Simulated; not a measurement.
Computed with an electronic-structure code on PBE0-D4/def2-TZVP structures; ΔE is electronic, products minus reactants. CBS: MP2 limit from def2 TZ/QZ plus the TZ coupled-cluster correction, frozen cores. This one scheme is used for every species. Functionals use def2-TZVPP. B3LYP here is the variant with VWN-RPA as its local correlation; programs differ in this. For Ge outer-core shells are correlated without core-valence functions, which leaves a few kJ/mol of doubt a bond. Scalar relativity is left out up to krypton. One conformer a species, not always the lowest.

`COB([SiH3])Cl` + `O[SiH2][S][GeH3]` → `[SiH3][SiH2][S][GeH3]` + `COB(O)Cl`  (redistribution)

(1) Is it downhill or uphill in electronic energy at CCSD(T)/CBS, and by how much? (Best estimate.)

(2) What do these levels give: PBE0-D4, ωB97X-V, ωB97M-V, r2SCAN, PBE0, B3LYP, SCS-MP2/def2-TZVPP, CCSD/def2-TZVPP, CCSD(T)/def2-TZVPP, MP2/def2-QZVPP, MP2/CBS(def2), CCSD/CBS(def2)? (An estimate is asked.)

Largest T1 diagnostic among the species: 0.013.

## Answers

(1) Computed: Downhill: ΔE = -42.1 kJ/mol.

(2) Computed: PBE0-D4 -53.3, ωB97X-V -45.6, ωB97M-V -44.2, r2SCAN -47.1, PBE0 -51.3, B3LYP -42.5, SCS-MP2/def2-TZVPP -39.9, CCSD/def2-TZVPP -45.7, CCSD(T)/def2-TZVPP -44.8, MP2/def2-QZVPP -39.5, MP2/CBS(def2) -38.7, CCSD/CBS(def2) -42.9 kJ/mol.

The D4 term adds −3.3 kJ/mol with B3LYP and −1.9 kJ/mol with PBE0; it sums over pairs of atoms, weighted by their polarisabilities, and B3LYP, whose exchange is more repulsive, gets the larger term.

Wall times of runs on species here (9 to 12 atoms): PBE0-D4/def2-TZVPP single point (4 runs), 1.2 to 5.5 s each on 2 to 4 threads; CCSD(T)/def2-TZVPP single point (4 runs), 5.5 s to 5 min each on 2 to 4 threads, plus one NVIDIA H100 GPU for one of the runs. They ran on various AMD EPYC and Arm Neoverse processors. The hosts and some GPUs were shared, and the program was a development build.
